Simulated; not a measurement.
Input:

```yaml
crystal:
  periodic: [false, false, false]
  atoms:
    - { symbol: F, position_ang: [-1.954197, -0.221563, 1.206108] }
    - { symbol: In, position_ang: [-0.467727, 0.311993, -0.046186] }
    - { symbol: S, position_ang: [1.59994, -0.894017, -0.000803] }
    - { symbol: H, position_ang: [0.821983, 0.803576, -1.159128] }
total_charge: -1
basis:
  gaussian: { orbitals: def2-SVP }
hamiltonian:
  xc: pbe0
  dispersion: d4
md:
  timestep: 0.5
  n_steps: 200
  ensemble: nve
  temperature: 100.0
  initial_velocities: maxwell_boltzmann
  seed: 12366
```

Launched with:

```bash
$ dft run input.yaml --threads 1 --pin off --max-ram 2048MiB --backend cpu --events-out ev --progress --plain --runs-dir out
```

Hardware: 1 thread of Arm Neoverse V1, with other jobs on the host.

Roughly how long does this run take, and how much memory?

7.3 min, with a peak of 0.12 GiB, for 201 ionic steps.
